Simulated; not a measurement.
Results at the PBE0-D4/def2-TZVP geometry: LUMO energy (PBE0/def2-TZVPP) 0.10 eV; size of the dipole moment (B3LYP/def2-TZVPP) 0.00 D; HOMO energy (ωB97M-V/def2-TZVPP) -8.43 eV.

Each molecule was computed in one conformer, which needn't be the lowest.

(1) Which molecule gave them?
A. `C[N]=[W]([NH2])([NH2])=[N]C`
B. `[O]=[W](=[O])([F])[F]`
C. `C[O][W]([OH])([OH])([O]C)([O]C)[O]C`
D. `C[O][W](=[NH])(=[NH])[Cl]`

Results:

(1) A. The others give `C[O][W]([OH])([OH])([O]C)([O]C)[O]C`: -1.47, 0.86, -9.98; `[O]=[W](=[O])([F])[F]`: -2.56, 1.72, -12.14; `C[O][W](=[NH])(=[NH])[Cl]`: -1.33, 3.00, -9.93.

B3LYP here is the variant with VWN-RPA as its local correlation; programs differ in this.

Wall-clock times of runs on species here: PBE0-D4/def2-TZVP relaxation (4 runs), 9.5 s to 2.7 min each. They ran on 2 to 11 threads of AMD EPYC 7R13 or Arm Neoverse V1 (where recorded), plus one NVIDIA H100 GPU for 3 of the runs. Some shared hosts and GPUs; development build.
